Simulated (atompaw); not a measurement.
# Logarithmic derivatives: boron (B), PAW (atompaw)

atompaw 4.2.0.5 input, output lines left out:

```
B 5
GGA-PBE scalarrelativistic loggrid 1500 logderivrange -4 5 226
2 2 0 0 0 0
2 0 1.5
2 1 0
0 0 0
c
v
v
2
1.45 1.20 1.15 1.45
y
2.95
n
y
-1.1
n
y
0.2
n
custom rrkj vanderbiltortho gaussian
3 -0.5 ultrasoft
1.20
1.45
1.45
1.45
1.35
```

The phase is arctan(r·u′/u) with u = r·R(r), unwrapped; energies in Ry, scanned from -4 to 5 Ry. A pole is an energy at which the radial function vanishes at the test radius. The pseudo phase is shifted by a multiple of π to meet the all-electron one at the reference energy, and phase errors are pseudo minus all-electron; the curves can meet again beyond the range given. Levels narrower than the energy grid can be missing from the lists of poles.

| channel | radius (bohr) | reference energy (Ry) | poles, all-electron | poles, pseudo | unbroken range about the reference energy with phases within 0.05 rad | phase error 1 Ry above the reference energy (rad) |
| --- | --- | --- | --- | --- | --- | --- |
| s | 1.46 | -1.87 | 3.28 | 3.28 | the whole range | -0.000 |
| p | 1.46 | -1.42 | 1.96 | 1.97 | the whole range | +0.000 |
| d | 1.46 | 0.20 | none | none | the whole range | +0.001 |

Phases in the s channel:

```
E (Ry)  all-electron  pseudo
 -4.00         0.953   0.952
 -3.52         0.844   0.844
 -3.04         0.685   0.685
 -2.56         0.443   0.443
 -2.08         0.088   0.088
 -1.60        -0.340  -0.340
 -1.12        -0.715  -0.716
 -0.64        -0.978  -0.978
 -0.16        -1.151  -1.151
  0.32        -1.268  -1.268
  0.80        -1.352  -1.352
  1.28        -1.414  -1.415
  1.76        -1.463  -1.463
  2.24        -1.503  -1.503
  2.72        -1.537  -1.537
  3.20        -1.566  -1.566
  3.68        -1.592  -1.592
  4.16        -1.616  -1.617
  4.64        -1.639  -1.639
```

Run time: the atompaw run behind this took 1.5 s (wall time) on one thread (processor not recorded).
